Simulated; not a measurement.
Reactions of C2H7ClOSSi (`CO[SiH](Cl)SC`).

Program: an electronic-structure code. Geometries: PBE0-D4/def2-TZVP. ΔE: electronic, gas phase. CCSD(T)/CBS is the MP2 limit (def2-TZVPP, def2-QZVPP) plus CCSD(T) − MP2 in def2-TZVPP, frozen cores. This one scheme is used for every species. Functionals use def2-TZVPP. Triplets are unrestricted, without spin–orbit coupling. Elements past krypton have def2 core potentials. For I outer-core shells are correlated without core-valence functions, which leaves a few kJ/mol of doubt a bond. Each species was taken in one conformer, which may not be the lowest.

```tsv
reaction	CCSD(T)/CBS(def2) (eV)
`CO[SiH](Cl)SC` → `[CH2]` (triplet) + `CO[SiH](S)Cl`	4.41
`CO[SiH](Cl)SC` + H–F → `CO[SiH](F)SC` + HCl	-0.46
`CO[SiH](Cl)SC` + H₂ → `CO[SiH2]SC` + HCl	?
`CO[SiH](Cl)SC` + HCl → `CS[SiH](Cl)Cl` + CH₃OH	0.07
`CO[SiH](Cl)SC` → `CS[Si]Cl` + CH₃OH	2.53
`CO[SiH](Cl)SC` + H₂O → `CO[SiH](O)Cl` + CH₃SH	-0.50
`CO[SiH](Cl)SC` + HI → `CO[SiH](Cl)I` + CH₃SH	?
```

Question: Fill in the missing values. (Best estimate.)

Answer: Computed: `CO[SiH](Cl)SC` + H₂ → `CO[SiH2]SC` + HCl: +0.89 eV; `CO[SiH](Cl)SC` + HI → `CO[SiH](Cl)I` + CH₃SH: -0.22 eV.

Largest T1 diagnostic: 0.014, for `CS[Si]Cl`.

Wall-clock times of runs on species here: PBE0-D4/def2-TZVP relaxation (16 runs), 0.15 s to 1.7 min each. They ran on 2 to 4 threads of AMD EPYC 7R13 or Intel Xeon 6975P-C (where recorded), plus one NVIDIA H100 GPU for 5 of the runs. Some shared hosts and GPUs; development build.
